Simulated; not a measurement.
The seaborgium ion Sg2+, 104 electrons, occupied as [Rn] 5f14 6d3 7d1 (not the ground configuration).

All-electron calculation, scalar-relativistic Kohn-Sham, BLYP, spin-polarised, spherical densities, point nucleus; open shells are filled with parallel spins first (spin-orbit coupling, left out, can overturn this in heavy ions). Program: a radial shooting solver on a logarithmic mesh with Libxc functionals.

Energy parts (hartree):
part                        energy
total                  -40534.3556
kinetic                 51911.5310
electron-nucleus      -106423.2101
Hartree                 14593.4664
exchange-correlation     -616.1430

Orbitals (lengths in bohr, moments of r in powers of bohr; <r^-3> diverges for s and p1/2):
orbital  occ.  eigenvalue (hartree)      <r>  <r^-3>
1s down     1             -6121.325  0.01081       -
1s up       1             -6121.325  0.01081       -
2s up       1             -1214.076  0.04539       -
2s down     1             -1214.073  0.04539       -
2p up       3             -941.6194  0.04466   89440
2p down     3             -941.6168  0.04466   89440
3s up       1             -320.5081   0.1180       -
3s down     1             -320.5073   0.1180       -
3p up       3             -247.2926   0.1263   22990
3p down     3             -247.2918   0.1263   22990
3d up       5             -198.4893   0.1159    2178
3d down     5             -198.4874   0.1159    2178
4s up       1             -88.99845   0.2524       -
4s down     1             -88.99620   0.2524       -
4p up       3             -65.30045   0.2796    6500
4p down     3             -65.29844   0.2796    6500
4d up       5             -46.70473   0.2887   576.0
4d down     5             -46.70232   0.2887   576.0
4f up       7             -28.64692   0.2762   134.5
4f down     7             -28.64466   0.2762   134.5
5s up       1             -22.20564   0.5045       -
5s down     1             -22.20007   0.5045       -
5p up       3             -14.47376   0.5793    1769
5p down     3             -14.46900   0.5794    1768
5d up       5              -7.90427   0.6617   134.6
5d down     5              -7.89962   0.6615   134.6
6s up       1              -4.17131    1.078       -
6s down     1              -4.14455    1.074       -
6p up       3              -2.30074    1.363   294.7
6p down     3              -2.24947    1.355   301.4
5f up       7              -1.89920   0.8634   19.70
5f down     7              -1.88546   0.8580   19.88
6d up       3              -0.89072    1.999   11.82
6d down     0              -0.82796    2.027   11.66
7d up       1              -0.30899    5.239   1.812

The highest occupied level is 7d up at -8.408 eV. The configuration is held as typed, so some empty levels lie below it. The density falls to 0.001 e/bohr^3 at r = 4.78 bohr. Summed over all electrons, <r^2> = 82.56 bohr^2, which gives a Langevin (diamagnetic) susceptibility term of -65.4 x 10^-6 cm^3/mol.

Cost: the calculation behind this needed 0.4 s of wall time on one thread (processor not recorded).
